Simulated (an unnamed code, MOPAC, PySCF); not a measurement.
Si29H35-SH, neutral singlet in the gas phase. 

Cartesian coordinates (Å):
```xyz
66

S     -3.8062    -3.9798     1.2002
Si    -2.6270    -2.6545    -0.0728
Si    -3.9845    -1.4265    -1.5603
Si    -2.6146     0.0562    -2.7893
Si    -1.3462    -1.4137    -4.1310
Si     0.1007    -2.6630    -2.7473
Si    -1.3750    -4.0346    -1.5142
Si     1.4524    -1.2942    -1.3813
Si     2.8159     0.0734    -2.7353
Si     4.1649     1.5383    -1.4674
Si     2.7988     2.7871    -0.0023
Si     1.5495     4.1506    -1.4685
Si     0.0959     2.7948    -2.7417
Si     1.5746     1.5499    -4.0959
Si    -1.2738     1.4167    -1.4048
Si    -2.6632     2.7589    -0.0518
Si    -1.4364     4.1234     1.4324
Si     0.0312     2.7688     2.6903
Si    -1.4423     1.5034     4.0333
Si    -2.6640     0.0312     2.6520
Si    -4.0287     1.4896     1.3954
Si    -1.2709    -1.3025     1.2972
Si     0.0486    -2.6916     2.6683
Si     1.4926    -1.4370     4.0507
Si     2.7581     0.0477     2.7201
Si     4.1443    -1.4015     1.4766
Si     2.8063    -2.6543    -0.0097
Si     1.5464    -4.0332     1.4340
Si     1.4242     1.4230     1.3435
Si     0.0873     0.0707    -0.0389
H     -4.4504    -2.9609     1.8431
H     -4.5818    -2.4135    -2.5346
H     -5.1138    -0.7307    -0.8516
H     -3.4656     0.9453    -3.6674
H     -2.3122    -2.3860    -4.7665
H     -0.6093    -0.7047    -5.2334
H      0.9944    -3.5342    -3.6004
H     -2.3432    -4.6592    -2.4901
H     -0.6726    -5.1390    -0.7751
H      3.6911    -0.8048    -3.6000
H      5.2775     0.8243    -0.7509
H      4.7892     2.5166    -2.4348
H      3.6619     3.6518     0.8879
H      0.8264     5.2564    -0.7501
H      2.5254     4.7843    -2.4323
H     -0.7827     3.6649    -3.6113
H      0.8690     0.8458    -5.2219
H      2.5557     2.5261    -4.7020
H     -3.5284     3.6202    -0.9432
H     -2.4229     4.7314     2.4018
H     -0.7279     5.2472     0.7280
H      0.8973     3.6386     3.5727
H     -2.4314     2.4693     4.6428
H     -0.7381     0.7923     5.1554
H     -3.5280    -0.8758     3.5009
H     -5.1277     0.7653     0.6676
H     -4.6729     2.4514     2.3663
H     -0.8595    -3.5547     3.5106
H      0.7626    -0.7316     5.1604
H      2.4686    -2.4034     4.6804
H      3.6074     0.9290     3.6075
H      4.7628    -2.3758     2.4516
H      5.2604    -0.6752     0.7778
H      3.6853    -3.5088    -0.8944
H      0.8601    -5.1544     0.7044
H      2.5142    -4.6450     2.4198
```
Charge 0, spin multiplicity 1.

All levels are single points at this geometry (PBE-D3(BJ)/def2-SVP); Pople sets use spherical d functions. Orbital energies aren't observables, and empty levels follow the basis.

```tsv
level	HOMO (eV)	LUMO (eV)	gap (eV)	dipole (D)	vertical IE, Delta-SCF (eV)
B3LYP-D3(BJ)/def2-SVP in the unnamed code	-6.62	-1.82	4.80	0.93	7.77
CAM-B3LYP-D3(BJ)/def2-SVP in the unnamed code	-7.96	-0.71	7.26	1.05	–
PBE-D3(BJ)/def2-SVP in the unnamed code	-5.81	-2.46	3.35	0.85	7.38
HF/STO-3G in PySCF	-6.02	7.66	13.68	1.48	–
AM1 in MOPAC	-9.12	-1.98	7.15	1.69	–
PM3 in MOPAC	-8.38	-2.88	5.50	1.81	–
PM6 in MOPAC	-8.47	-2.59	5.88	1.39	–
PM7 in MOPAC	-8.77	-0.83	7.94	1.92	–
```

The unnamed code is a program for electronic structure.
